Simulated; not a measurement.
# Molecular dynamics of C3H4F4

Input file:

```yaml
crystal:
  periodic: [false, false, false]
  atoms:
    - { symbol: F, position_ang: [-0.9382, -0.6714, -1.2556] }
    - { symbol: C, position_ang: [0.2826, -0.1249, -0.4244] }
    - { symbol: C, position_ang: [-0.1269, 1.268, 0.0119] }
    - { symbol: F, position_ang: [-0.3833, 2.0802, -1.0189] }
    - { symbol: F, position_ang: [0.8736, 1.8265, 0.7063] }
    - { symbol: F, position_ang: [-1.2033, 1.2718, 0.7983] }
    - { symbol: H, position_ang: [1.088, -0.0856, -1.1552] }
    - { symbol: C, position_ang: [0.22, -1.2333, 0.5636] }
    - { symbol: H, position_ang: [1.0722, -1.8927, 0.5661] }
    - { symbol: H, position_ang: [-0.092, -0.9488, 1.5562] }
    - { symbol: H, position_ang: [-0.7927, -1.4897, -0.3484] }
magnetization:
  spin_polarized: true
basis:
  gaussian: { orbitals: STO-3G }
hamiltonian:
  xc: r2scan
  dispersion: d4
md:
  timestep: 0.5
  n_steps: 150
  ensemble: nve
  temperature: 100.0
  initial_velocities: maxwell_boltzmann
  seed: 695759
```

Launched with:

```bash
$ dft run input.yaml --threads 1 --pin off --max-ram 2048MiB --backend cpu --events-out ev --progress --plain --runs-dir out
```

It starts from a rough guess of a transition structure, not a stationary point.

Output, in part (step lines, the closing report, with atoms numbered from 0):

```
md step     0: t =     0.00 fs  T =   100.0 K  F+E_penalty+E_count = -13840.18449876 eV  E_kin = 0.116334 eV  conserved = -13840.06816476 eV  (27 SCF iters)
md step     1: t =     0.50 fs  T =   137.9 K  F+E_penalty+E_count = -13840.22866761 eV  E_kin = 0.160391 eV  conserved = -13840.06827698 eV  (25 SCF iters)
md step     2: t =     1.00 fs  T =   217.0 K  F+E_penalty+E_count = -13840.32078588 eV  E_kin = 0.252390 eV  conserved = -13840.06839638 eV  (29 SCF iters)
md step     3: t =     1.50 fs  T =   335.6 K  F+E_penalty+E_count = -13840.45892068 eV  E_kin = 0.390383 eV  conserved = -13840.06853777 eV  (29 SCF iters)
md step     4: t =     2.00 fs  T =   491.7 K  F+E_penalty+E_count = -13840.64079484 eV  E_kin = 0.571995 eV  conserved = -13840.06879990 eV  (29 SCF iters)
md step     5: t =     2.50 fs  T =   681.7 K  F+E_penalty+E_count = -13840.86243647 eV  E_kin = 0.793053 eV  conserved = -13840.06938388 eV  (28 SCF iters)
[... lines left out ...]
Total energy: -13841.57584935 eV, -508.6685303065 hartree
Atom 0 at    -0.828187    -0.669005    -1.338153 Å, force    -2.147384     0.278450    -2.375266 eV/Å
Atom 1 at     0.138386    -0.073481    -0.590388 Å, force     3.237140    -4.581815     1.106577 eV/Å
Atom 2 at    -0.133677     1.298391    -0.026781 Å, force    -1.691325     2.799765     3.358149 eV/Å
Atom 3 at    -0.485824     2.133973    -1.140336 Å, force     0.737798    -0.173317     1.859985 eV/Å
Atom 4 at     1.059027     1.682778     0.783395 Å, force    -2.495288    -0.086035    -2.072922 eV/Å
Atom 5 at    -1.275922     1.288608     0.955311 Å, force     2.431962     0.331545    -2.287012 eV/Å
Atom 6 at     1.127591     0.055304    -1.210156 Å, force    -1.068458    -0.592709     1.042650 eV/Å
Atom 7 at     0.157640    -1.202341     0.629887 Å, force     1.737058     2.488999     4.098926 eV/Å
Atom 8 at     1.192960    -1.364567     1.257655 Å, force    -2.958625     1.513347    -1.410142 eV/Å
Atom 9 at    -0.787427    -0.909034     1.337924 Å, force     3.010318    -0.734317    -1.747759 eV/Å
Atom 10 at     0.017344    -2.208829     0.314553 Å, force    -0.793195    -1.243912    -1.573187 eV/Å
Dipole moment:     0.135223    -0.100722    -0.041450 e Å
```

The steps, from the saved trajectory:

```tsv
time (fs)	T (K)	potential energy less start (eV)	conserved less start (meV/atom)
0	100	0.000	0.00
2.5	682	-0.678	-0.11
5	1668	-1.832	-0.68
7.5	2276	-2.543	-1.03
10	1845	-2.033	-0.22
12.5	1626	-1.778	-0.25
15	1542	-1.690	-1.10
17.5	1489	-1.629	-1.17
20	1339	-1.442	-0.15
22.5	1411	-1.529	-0.34
25	1484	-1.621	-0.99
27.5	1392	-1.516	-1.17
30	930	-0.967	-0.12
32.5	794	-0.809	-0.17
35	1154	-1.236	-0.88
37.5	1497	-1.635	-0.85
40	1598	-1.747	-0.42
42.5	1280	-1.375	-0.25
45	1293	-1.395	-0.64
47.5	1498	-1.636	-0.88
50	1666	-1.827	-0.47
52.5	1742	-1.914	-0.34
55	1863	-2.057	-0.47
57.5	2003	-2.228	-1.29
60	1305	-1.405	-0.33
62.5	1103	-1.170	-0.31
65	1141	-1.215	-0.39
67.5	1425	-1.555	-1.18
70	1207	-1.294	-0.51
72.5	1224	-1.312	-0.37
75	1293	-1.391	-0.28
```

All steps were run. The conserved energy stayed within 1.5 meV per atom of its start (net change -0.28 meV per atom), so the integration is sound. The kinetic energy rose, since the run started high on the potential surface and went downhill. A run of 0.075 ps of so small a system gives no equilibrium averages. The orbitals were unrestricted but ended closed-shell. Limits of this set-up: minimal basis.

The planned step would form F1–H11 and break F1–C2, C8–H11. These pairs go: F1–H11 1.23 → 2.41 Å, F1–C2 1.57 → 1.36 Å, C8–H11 1.39 → 1.06 Å. In the last frame they stand as before the step (other bonds may differ from the relaxed reactants and products). It ends as one piece, C3H4F4. Pairs count as bonded within 1.25 times the sum of covalent radii (0.12 Å more for H–H).

Last frame:

```xyz
11
Properties=species:S:1:pos:R:3
F -0.828 -0.669 -1.338
C 0.138 -0.073 -0.590
C -0.134 1.298 -0.027
F -0.486 2.134 -1.140
F 1.059 1.683 0.783
F -1.276 1.289 0.955
H 1.128 0.055 -1.210
C 0.158 -1.202 0.630
H 1.193 -1.365 1.258
H -0.787 -0.909 1.338
H 0.017 -2.209 0.315
```

Time of the run: 6.5 min on 1 thread of AMD EPYC 9R45 96-Core Processor (Zen 5), on a shared host, peak memory 0.21 GiB.
